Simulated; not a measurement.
Results of a calculation; reference values are marked as such.
Polarisability of neutral polonium, [Hg] 6p4, at imaginary frequency. Level of theory: non-relativistic Kohn-Sham, PBE, spin-polarised, spherical densities, point nucleus; open shells are filled with parallel spins first (spin-orbit coupling, left out, can overturn this in heavy ions); relativity is left out, which matters for an element this heavy (a radial shooting solver on a logarithmic mesh with Libxc functionals). Response by self-consistent Sternheimer equations with the Hartree and adiabatic LDA kernel.

w (hartree),alpha1(iw) (bohr^3)
0.00266,49.37
0.0143,49.26
0.0360,48.63
0.0697,46.75
0.118,42.73
0.186,36.22
0.280,28.06
0.413,19.82
0.605,12.93
0.892,7.935
1.35,4.656
2.12,2.574
3.59,1.242
6.94,0.4563
17.5,0.1071

Static values: alpha1 = 49.37 bohr^3 (7.316 angstrom^3; uncoupled 80.94). Recommended static value: 44 bohr^3 (Schwerdtfeger and Nagle, 2023 table).

Cost: the run behind this took 1.6 s of wall time on one thread (processor not recorded).
